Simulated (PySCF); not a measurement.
Isomers of C2H2BCl2 (doublet state). Method: PBE0-D3(BJ)/def2-SVP geometry optimisation, gas phase (PySCF). One conformer each; no zero-point energy, no entropy. No frequencies were run at this level. Point groups hold within 0.08 Å. The open-shell SCF solutions weren't tested for stability.

Question: Rank from lowest to highest electronic energy at this level (kcal/mol).
A. `C=[C]B(Cl)Cl` [radical]
B. `[H]/[C]=C/B(Cl)Cl` [radical]

Answer: A (0.0), B (11.3).

| SMILES | E (Eh) | E rel (kcal/mol) | dipole (D) | point group | A, B, C (MHz) | ⟨S²⟩ |
| --- | --- | --- | --- | --- | --- | --- |
| C=[C]B(Cl)Cl | -1021.88431 | 0.0 | 2.21 | C2v | 3104, 2529, 1407 | 0.759 |
| [H]/[C]=C/B(Cl)Cl | -1021.86633 | 11.3 | 2.07 | Cs | 3748, 2516, 1505 | 0.768 |

Q: How do the relative energies change in single points at B3LYP/IGLO-III on B C Cl, pcH-1 on H (no added dispersion term) on the same geometries?

A: 
```tsv
SMILES	PBE0-D3(BJ)/def2-SVP (kcal/mol)	B3LYP/IGLO-III on B C Cl, pcH-1 on H (kcal/mol)	shift
C=[C]B(Cl)Cl	0.0	0.0	0.0
[H]/[C]=C/B(Cl)Cl	11.3	12.4	+1.1
```

Each column counts from its own lowest isomer. The order is unchanged; the largest shift is 1.1 kcal/mol.

Q: As an exercise, what shares would exp(−E/RT) give at 2000 K from these electronic energies alone (no entropy, no degeneracies)?

A: RT = 3.974 kcal/mol: C=[C]B(Cl)Cl 94.5 %, [H]/[C]=C/B(Cl)Cl 5.5 %.

Cost: 4 timed runs behind this (inputs of 7 atoms) needed 16 to 33 s of wall time each, on one thread (processor not recorded).
